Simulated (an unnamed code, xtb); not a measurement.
**CH3BrGeZn: 4 structures ranked**

4 gas-phase structures of CH3BrGeZn, found in a search over its isomers (lower ones may exist). Each was relaxed with GFN2-xTB:

A. `[CH3][Ge][Zn][Br]`, a triplet
B. a singlet given by its coordinates
C. a singlet given by its coordinates
D. `[CH3][Zn][Ge][Br]`, a singlet

C (Å):

```tsv
atom	x (Å)	y (Å)	z (Å)
C	-2.7003	-1.4116	-0.3429
Br	-2.0031	-0.2229	2.6643
Ge	-2.0244	0.3893	0.3391
Zn	0.2968	-0.4619	0.3441
H	-2.2990	-2.2699	0.1970
H	-2.4572	-1.5267	-1.4017
H	-3.7877	-1.4537	-0.2576
```

Close contacts (Å): C1–Ge3 2.04, Br2–Ge3 2.40, Ge3–Zn4 2.47, C1–H5 1.09, C1–H6 1.09, C1–H7 1.09.

B (Å):

```csv
atom,x (Å),y (Å),z (Å)
C,0.9534,-1.2251,1.9754
Br,0.4407,-0.4285,-1.0232
Ge,1.5839,-2.1049,0.3432
Zn,-0.9755,-0.7869,1.4310
H,1.3540,-0.2070,2.0571
H,1.2141,-1.7570,2.8912
H,-2.4182,-0.4542,1.1647
```

Close contacts (Å): C1–Ge3 1.96, C1–Zn4 2.05, Br2–Ge3 2.45, Br2–Zn4 2.86, Ge3–Zn4 3.08, C1–H5 1.10, C1–H6 1.09, Zn4–H7 1.50.

Problem. Make a reasoned guess at their ranking by r2SCAN-D4/def2-SVP//GFN2-xTB single-point energy.

Solution. Calculated order at r2SCAN-D4/def2-SVP//GFN2-xTB: C (0.0), B (3.5), D (10.0), A (26.3) kcal/mol.

Energies above the lowest of each column, in kcal/mol; the last columns are at r2SCAN-D4/def2-SVP geometries and were run for some of them only (a dash: not run or not comparable):

| structure | GFN2-xTB | HF/STO-3G | r2SCAN-D4/def2-SVP//GFN2-xTB | r2SCAN-D4/def2-SVP | CCSD(T)/def2-SVP + ΔMP2/def2-TZVPP |
| --- | --- | --- | --- | --- | --- |
| C | 0.0 | 0.0 | 0.0 | 0.0 | 0.0 |
| B | 22.7 | 62.3 | 3.5 | 3.6 | 10.1 |
| D | 41.5 | 32.5 | 10.0 | 5.3 | 11.9 |
| A | – | – | 26.3 | – | – |

Every level run on C puts it lowest or level with the lowest. Some further structures that were screened fall inside this span and aren't listed. Frequencies (r2SCAN-D4/def2-SVP) were run for B, C, D alone. The ΔMP2 step shifts differences by up to 4.5 kcal/mol, which makes them less sure. GFN2-xTB has no spin polarisation and isn't compared across spin states. Open shells are spin-unrestricted. ΔMP2 is the change of the MP2 energy from the smaller to the larger basis.

Programs: unnamed code, xtb 6.7.1.

Wall-clock times with 7 atoms in the input: unnamed code (19 runs), 2.6 s to 2.1 min each. They ran on 2 threads of Intel Xeon at 2.7 GHz. The hosts were shared, so the times are rough. The unnamed code was a development build.
